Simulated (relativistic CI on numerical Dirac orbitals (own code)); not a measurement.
**Electric-dipole transitions in Md⁶³⁺**

Computed by Dirac-Coulomb-Breit CI, orbitals from a KLI potential per configuration, a model potential for QED, unscaled Slater integrals (own radial code, finite nucleus).

Configuration list (outside the closed core [Ar] 3d10): 4s2 4p6 4d2, 4s2 4p6 4d 4f, 4s2 4p5 4d3, 4s2 4p5 4d2 4f, 4s 4p6 4d3, 4s 4p6 4d2 4f, 4s2 4p6 4f 5s, 4s2 4p6 4d 5s, 4s2 4p6 4d 5p, 4s2 4p6 4d 5d, 4s2 4p5 4d2 5s, 4s2 4p6 4d 5f, 4s2 4p6 4d 5g, 4s2 4p6 5s 5p, 4s 4p6 4d2 5s, 4s2 4p6 4d 6s, 4s2 4p6 4d 6d, 4s2 4p6 4d 6g, 4s2 4p6 4f2, 4s2 4p5 4f3, 4s 4p6 4f3, 4p6 4d4, 4p5 4d5, 4p5 4d4 4f, 4s2 4p6 4f 5p, 4s2 4p5 4f2 5p, 4s 4p6 4f2 5p, 4s2 4p6 5s2, 4s2 4p5 4f 5s2, 4s 4p6 4f 5s2, 4s2 4p6 5p2, 4s2 4p5 4f 5p2, 4s 4p6 4f 5p2, 4p6 4d3 5s, 4p5 4d4 5s, 4p5 4d3 4f 5s, 4s 4p6 4d 5s2, 4s 4p5 4d 4f 5s2, 4p6 4d 4f 5s2. Double excitations out of closed p, d and f shells are left out; levels of such configurations are missing from the list, as are those of other unlisted configurations, and high levels can miss mixing partners. These lack a partner that the ground configuration has and come out too high: 4s2 4p5 4d2 5s, 4s 4p6 4d2 5s.

```csv
λ vac (nm),Lower,Upper,A (s⁻¹),gf,Branching (%)
1.5295,4s2 4p6 4d2 3F_2 [1],4s2 4p5 4d3 3D°_1 [263],2.25e+13,2.37e+00,70.1
1.5324,4s2 4p6 4d2 3F_3 [3],4s2 4p5 4d3 3D°_2 [383],6.88e+12,1.21e+00,28.7
1.5335,4s2 4p6 4d2 3F_3 [3],4s2 4p5 4d3 1G°_4 [382],5.83e+12,1.85e+00,21.3
1.5421,4s2 4p6 4d2 3P_2 [4],4s2 4p5 4d3 1F°_3 [387],5.68e+12,1.42e+00,23.7
1.5423,4s2 4p6 4d2 3P_2 [4],4s2 4p5 4d3 3S°_1 [386],2.01e+13,2.15e+00,71.4
1.5463,4s2 4p6 4d2 3F_3 [3],4s2 4p5 4d3 3F°_3 [373],7.18e+12,1.80e+00,46.3
1.5471,4s2 4p6 4d2 1G_4 [6],4s2 4p5 4d3 1F°_3 [387],1.56e+13,3.92e+00,65.2
1.5492,4s2 4p6 4d2 3P_1 [5],4s2 4p5 4d3 3D°_2 [383],1.50e+13,2.70e+00,62.6
1.5504,4s2 4p6 4d2 1G_4 [6],4s2 4p5 4d3 1G°_4 [382],2.15e+13,6.99e+00,78.7
1.5568,4s2 4p6 4d2 3F_3 [3],4s2 4p5 4d3 3D°_2 [366],1.33e+13,2.41e+00,84.2
1.5574,4s2 4p6 4d2 3P_0 [2],4s2 4p5 4d3 3D°_1 [263],9.57e+12,1.04e+00,29.7
1.5584,4s2 4p6 4d2 3P_2 [4],4s2 4p5 4d3 3F°_3 [373],6.75e+12,1.72e+00,43.5
1.5859,4s2 4p6 4d2 3F_2 [1],4s2 4p5 4d3 3F°_2 [195],1.37e+13,2.59e+00,99.9
1.6037,4s2 4p6 4d2 3F_3 [3],4s2 4p5 4d3 3H°_4 [330],4.04e+12,1.40e+00,85.9
1.6197,4s2 4p6 4d2 1G_4 [6],4s2 4p5 4d3 3I°_5 [332],4.56e+12,1.97e+00,99.9
2.7821,4s2 4p6 4d2 3F_2 [1],4s2 4p6 4d 4f 3G°_3 [42],6.84e+12,5.55e+00,99.9
2.8300,4s2 4p6 4d2 3F_3 [3],4s2 4p6 4d 4f 3F°_3 [82],3.08e+12,2.59e+00,52.7
2.8352,4s2 4p6 4d2 3F_3 [3],4s2 4p6 4d 4f 3G°_4 [81],3.01e+12,3.27e+00,53.8
2.8391,4s2 4p6 4d2 3P_0 [2],4s2 4p6 4d 4f 3D°_1 [44],4.99e+12,1.81e+00,86.0
2.8458,4s2 4p6 4d2 3P_2 [4],4s2 4p6 4d 4f 3D°_2 [84],3.08e+12,1.87e+00,67.1
2.8491,4s2 4p6 4d2 3P_1 [5],4s2 4p6 4d 4f 3P°_1 [85],4.03e+12,1.47e+00,76.4
2.8707,4s2 4p6 4d2 3P_2 [4],4s2 4p6 4d 4f 3F°_3 [82],2.68e+12,2.31e+00,45.8
2.8934,4s2 4p6 4d2 1G_4 [6],4s2 4p6 4d 4f 3G°_4 [81],2.58e+12,2.92e+00,46.1
2.8951,4s2 4p6 4d2 1G_4 [6],4s2 4p6 4d 4f 1H°_5 [80],3.89e+12,5.38e+00,99.3
2.9146,4s2 4p6 4d2 3F_2 [1],4s2 4p6 4d 4f 3F°_2 [37],3.98e+12,2.54e+00,99.9
2.9262,4s2 4p5 4d3 3H°_6 [23],4s2 4p5 4d2 4f 3I_7 [204],2.85e+12,5.49e+00,99.0
2.9360,4s2 4p5 4d3 1H°_5 [28],4s2 4p5 4d2 4f 3H_6 [224],2.33e+12,3.91e+00,90.6
2.9377,4s2 4p5 4d3 3F°_3 [13],4s2 4p5 4d2 4f 3F_3 [123],2.16e+12,1.95e+00,78.8
2.9420,4s2 4p5 4d3 3F°_3 [13],4s2 4p5 4d2 4f 3G_4 [122],2.48e+12,2.89e+00,94.2
2.9439,4s2 4p5 4d3 3D°_2 [10],4s2 4p5 4d2 4f 3F_3 [117],2.32e+12,2.11e+00,90.4
2.9514,4s2 4p5 4d3 3G°_5 [19],4s2 4p5 4d2 4f 3I_6 [197],1.71e+12,2.89e+00,84.2
3.0232,4s2 4p6 4d 4f 3G°_3 [42],4s2 4p6 4f2 3H_4 [314],5.61e+12,6.92e+00,69.0
3.0515,4s2 4p6 4d2 3F_4 [7],4s2 4p5 4d3 3D°_3 [100],3.17e+12,3.10e+00,73.0
3.0621,4s2 4p6 4d2 3F_3 [3],4s2 4p5 4d3 3D°_2 [75],2.38e+12,1.67e+00,65.1
3.0651,4s2 4p6 4d2 1G_4 [6],4s2 4p5 4d3 1F°_3 [77],3.43e+12,3.38e+00,90.1
3.0908,4s2 4p6 4d2 3P_2 [4],4s2 4p5 4d3 3S°_1 [76],2.55e+12,1.10e+00,67.4
3.0946,4s2 4p6 4d2 3F_4 [7],4s2 4p5 4d3 3F°_4 [98],4.04e+12,5.22e+00,99.7
3.1171,4s2 4p6 4d2 3F_2 [1],4s2 4p5 4d3 3D°_1 [35],2.85e+12,1.25e+00,92.8
3.1203,4s2 4p6 4d 4f 3H°_4 [36],4s2 4p5 4d2 4f 3I_5 [232],3.00e+12,4.82e+00,92.2
3.1681,4s2 4p6 4d2 1G_4 [6],4s2 4p5 4d3 3F°_4 [74],1.88e+12,2.55e+00,75.6
3.1694,4s2 4p6 4d2 3F_3 [3],4s2 4p5 4d3 3F°_3 [68],1.22e+12,1.29e+00,80.2
3.1733,4s2 4p6 4d2 1D_2 [8],4s2 4p5 4d3 3D°_3 [97],1.47e+12,1.56e+00,74.2
3.1764,4s2 4p6 4d2 1D_2 [8],4s2 4p5 4d3 3P°_2 [96],2.88e+12,2.18e+00,99.9
3.2781,4s2 4p6 4d2 3F_4 [7],4s2 4p5 4d3 3G°_5 [95],2.21e+12,3.92e+00,99.8
3.2964,4s2 4p6 4d2 3F_3 [3],4s2 4p5 4d3 3G°_4 [61],6.74e+11,9.88e-01,97.8
```

Terms are leading LS components. Brackets give the number of a level in order of energy, since labels repeat. The list gives strong lines, with weight on those to low levels, without lines whose two gauges differ by over a factor of 2.5, among the lowest 400 of 7480 levels, so that lines to higher ones, which can be the strongest, are missing. Levels whose partners in the same complex of configurations lie outside the list can be far off, and so can their lines. Rates are taken at the computed energies, electric ones in the length gauge.

At this charge energies of transitions that change n are usually good to better than 1 %, and those within a shell (Δn = 0) to a few per cent.

LS names give the leading component of a level, which can be under half, so a name can repeat, a term be missing and a line seem to break the LS rules.

Timing: the run behind this took 13 s of wall time on one thread of Arm Neoverse V2. The host was shared with other jobs, which can slow a run.
